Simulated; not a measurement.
Results of a calculation; reference values are marked as such.
Species: Pu24+. Configuration: [Xe] 4f14 5d2.

Level of theory: scalar-relativistic Kohn-Sham, r2SCAN, spin-polarised, spherical densities, finite nucleus; open shells are filled with parallel spins first (spin-orbit coupling, left out, can overturn this in heavy ions); meta-GGA in the generalised Kohn-Sham scheme; Fermi nuclear charge, rms radius 5.8948 fm (a radial shooting solver on a logarithmic mesh with Libxc functionals).

Energy parts (hartree):
total: -29335.9981
kinetic: 34808.0647
electron-nucleus: -72992.3452
Hartree: 9316.0281
exchange-correlation: -467.7457

Orbitals (lengths in bohr, moments of r in powers of bohr; r(90%) holds 90 % of the orbital's charge):
orbital  occ.  eigenvalue (hartree)  r(90%)  <1/r>
1s down     1             -4516.834  0.0245  127.4
1s up       1             -4516.834  0.0245  127.4
2s up       1             -870.7161  0.0868  30.08
2s down     1             -870.6826  0.0868  30.09
2p up       3             -722.0885  0.0851  24.83
2p down     3             -722.0603  0.0851  24.83
3s up       1             -237.9299   0.210  11.09
3s down     1             -237.9230   0.210  11.09
3p up       3             -196.7206   0.221  9.615
3p down     3             -196.7114   0.221  9.615
3d up       5             -162.0234   0.208  8.889
3d down     5             -162.0018   0.208  8.889
4s up       1             -77.17389   0.440  4.857
4s down     1             -77.14875   0.440  4.855
4p up       3             -63.60554   0.478  4.265
4p down     3             -63.58463   0.478  4.263
4d up       5             -50.29299   0.506  3.860
4d down     5             -50.26513   0.505  3.860
4f up       7             -36.40313   0.514  3.531
4f down     7             -36.37069   0.513  3.533
5s up       1             -32.31142   0.857  2.305
5s down     1             -32.17614   0.855  2.313
5p up       3             -27.67783   0.940  2.048
5p down     3             -27.51622   0.938  2.055
5d up       2             -22.70233    1.04  1.827
5d down     0             -22.51789    1.03  1.834

The highest occupied level is 5d up at -617.76 eV. Summed over all electrons, <r^2> = 9.610 bohr^2, which gives a Langevin (diamagnetic) susceptibility term of -7.61 x 10^-6 cm^3/mol. The electron density at the nucleus is 8.022e+06 e/bohr^3 (large components only). The density falls to 0.001 e/bohr^3 at r = 1.60 bohr.

The calculation behind this took 0.26 s of wall time on one thread (processor not recorded).
